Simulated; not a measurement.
Results of a calculation; reference values are marked as such.
All-electron atom: Pt LXIII in [Ne] 3s2 3p3 3d1 (not the ground configuration). Level of theory: scalar-relativistic Kohn-Sham, PBE, spin-polarised, spherical densities, point nucleus; open shells are filled with parallel spins first (spin-orbit coupling, left out, can overturn this in heavy ions) (a radial shooting solver on a logarithmic mesh with Libxc functionals).

Normalised radial functions P(r) = r R(r), r in bohr:

```
   r/bohr * 2p up, o 3p up (the largest magnitude, 3.82, reaches the edge; | marks zero, & curves that meet)
  0.00169                             &
 0.002097                             o*
 0.002603                             o*
  0.00323                             |&
 0.004009                             |o*
 0.004936                             |o*
 0.006127                             | o*
 0.007604                             | o *
 0.009437                             |  o  *
  0.01171                             |   o   *
  0.01454                             |     o   *
  0.01804                             |      o      *
  0.02239                             |        o       *
  0.02779                             |          o         *
  0.03421                             |           o           *
  0.04246                             |          o              *
   0.0527                             |        o                 *
  0.06541                             |    o                   *
  0.08118                           o |                    *
   0.1007                    o        |               *
    0.125             o               |         *
   0.1552          o                  |    *
   0.1926           o                 | *
   0.2371                o            |*
   0.2943                      o      *
   0.3653                          o  *
   0.4533                            o*
   0.5626                             &
```

2p up: eigenvalue -16788.7 eV, 0 radial nodes, <r> = 0.0644 bohr, 90 % of the charge inside 0.105 bohr. 3p up: eigenvalue -6872.3 eV, 1 radial node at r = 0.0776 bohr, <r> = 0.172 bohr, 90 % of the charge inside 0.255 bohr.

The calculation behind this took 0.15 s of wall time on one thread of AMD EPYC 7R43. The host was shared with other jobs.
